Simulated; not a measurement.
Reactions of `C#CC(=C)[SiH3]`.

Isolated molecules relaxed with PBE0-D4/def2-TZVP; ΔE leaves out vibrations. CCSD(T)/CBS is the MP2 limit (def2-TZVPP, def2-QZVPP) plus CCSD(T) − MP2 in def2-TZVPP, frozen cores. This one scheme is used for every species. Functionals use def2-TZVPP. For Ge, Mg outer-core shells are correlated without core-valence functions, which leaves a few kJ/mol of doubt a bond. Scalar relativity is left out up to krypton. One conformer a species, not always the lowest.

```
                                                          reaction  CCSD(T)/CBS(def2) (eV)
 `C#CC(=C)[SiH3]` + `O[CH2][ZnH]` → `[SiH3]O[CH2][ZnH]` + `C#CC=C`                   -0.98
                     `C#CC(=C)[SiH3]` + H₂O → `C#CO` + `C=C[SiH3]`                    1.05
             `C#CC(=C)[SiH3]` + `FCCl` → `FC([SiH3])Cl` + `C#CC=C`                       ?
       `C#CC(=C)[SiH3]` + `CC(O)Cl` → `OC([SiH3])Cl` + `C#CC(=C)C`                    0.28
`C#CC(=C)[SiH3]` + `[NH2][AlH2]` → `C=C([SiH3])[NH][AlH2]` + `C#C`                    0.46
`C#CC(=C)[SiH3]` + `[OH][Mg][Cl]` → `[SiH3][O][Mg][Cl]` + `C#CC=C`                   -1.24
               `C#CC(=C)[SiH3]` + `CNCF` → `FCNC[SiH3]` + `C#CC=C`                    0.16
   `C#CC(=C)[SiH3]` + `CN[SiH2]F` → `C#CN(C)[SiH2]F` + `C=C[SiH3]`                       ?
`C#CC(=C)[SiH3]` + `C[NH][GeH3]` → `C[N]([SiH3])[GeH3]` + `C#CC=C`                       ?
           `C#CC(=C)[SiH3]` + `OB(F)F` → `FB(F)O[SiH3]` + `C#CC=C`                   -0.88
```

Problem. Fill in the missing values. (An estimate is asked.)

Solution. Computed: `C#CC(=C)[SiH3]` + `FCCl` → `FC([SiH3])Cl` + `C#CC=C`: +0.23 eV; `C#CC(=C)[SiH3]` + `CN[SiH2]F` → `C#CN(C)[SiH2]F` + `C=C[SiH3]`: +0.49 eV; `C#CC(=C)[SiH3]` + `C[NH][GeH3]` → `C[N]([SiH3])[GeH3]` + `C#CC=C`: -0.57 eV.

Largest T1 diagnostic: 0.014, for `O[CH2][ZnH]`.

Wall-clock times of runs on species here (3 to 13 atoms): PBE0-D4/def2-TZVPP single point (25 runs), 0.2 to 20 s each; PBE0-D4/def2-TZVP relaxation (24 runs), 0.8 s to 3 min each; MP2/def2-QZVPP single point (16 runs), 8 to 84 s each; PBE0-D4/def2-TZVP vibrational analysis (22 runs), 0.8 s to 9.5 min each. They ran on 2 to 4 threads of various AMD EPYC, Arm Neoverse and Intel Xeon processors (where recorded). Some hosts were shared, so the times are rough. The program was a development build.
